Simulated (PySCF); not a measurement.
NICS in rings of unrelated molecules.

NICS is the negative of the GIAO shielding at a point without a nucleus: at the ring centre (0) and 1 Å above and below it (1); zz is the component along the ring normal. Level: GIAO PBE0/pcSseg-1 (PySCF, non-relativistic, gas phase) on the GFN2-xTB geometries, one conformer each. Atom numbers follow the mapped SMILES.

Question: Order these rings by mean NICS(1)zz, lowest (most negative) first (ppm).
A. ring C5–C6–C7–C8–S10 in `[O:1]=[S:2](=[O:3])([Cl:4])[c:5]1[cH:6][cH:7][c:8]([SiH3:9])[s:10]1`
B. ring N2–C3–C4–C5–N7 in `[CH3:1][n:2]1[cH:3][cH:4][c:5]([Cl:6])[n:7]1`
C. ring N3–N4–C5–P6–C7 in `[CH3:1][CH2:2][n:3]1[n:4][cH:5][p:6][c:7]1[C:8]#[N:9]`
D. ring C5–C6–C7–C8 in `[CH3:1][Si@H:2]([N-:3][SiH3:4])[CH:5]1[CH2:6][CH2:7][CH2:8]1` (charge -1)
E. ring P3–C5–C6–C7–C9–C10 in `[CH3:1][N:2]=[P:3]1([CH3:4])[CH2:5][CH2:6][C:7](=[O:8])[CH2:9][CH2:10]1`
F. ring C2–C3–P4–C5–P8–C9 in `[CH3:1][c:2]1[cH:3][p:4][c:5]([C:6]#[N:7])[p:8][cH:9]1`

Answer: C (-29.7), B (-28.3), A (-25.2), F (-23.0), D (1.5), E (3.8).

```csv
SMILES,ring,NICS(0),NICS(1),NICS(1)zz,HOMA,rms pucker (Å),ring atoms with four or more neighbours
CCn1ncpc1C#N,5-membered ring with 2 N and P; formal bonds all aromatic,-13.4,-12.8,-29.7,0.84,0.00,0
Cn1ccc(Cl)n1,5-membered ring with 2 N; formal bonds all aromatic,-13.4,-11.3,-28.3,0.96,0.00,0
O=S(=O)(Cl)c1ccc([SiH3])s1,5-membered ring with S; formal bonds all aromatic,-12.3,-11.3,-25.2,0.86,0.00,0
Cc1cpc(C#N)pc1,6-membered ring with 2 P; formal bonds all aromatic,-6.6,-9.8,-23.0,0.85,0.00,0
C[Si@H]([N-][SiH3])C1CCC1,4-membered carbocycle; formal bonds all single,-0.6,-0.3,1.5,–,0.12,4
CN=P1(C)CCC(=O)CC1,6-membered ring with P; formal bonds all single,-0.3,-1.4,3.8,–,0.29,5
```

NICS(0) ties some rings at the printed digit and otherwise keeps the order. The isotropic NICS(1) gives another order. Over the 4 rings with a HOMA value its correlation coefficient with NICS(1)zz is -0.31. HOMA uses Krygowski's 1993 parameters; it is left out where a ring has a four-coordinate atom, a triple bond, no multiple bond or a kind of bond without parameters. NICS(1) and NICS(1)zz are means over the two faces.

Timing: 6 timed runs behind this (PBE0/pcSseg-1 NMR shielding; inputs of 12 to 24 atoms) took 17 s to 1.9 min of wall time each (median 37 s), on one thread of various AMD EPYC, Arm Neoverse and Intel Xeon processors (where recorded). Some hosts were shared, so the times are rough.
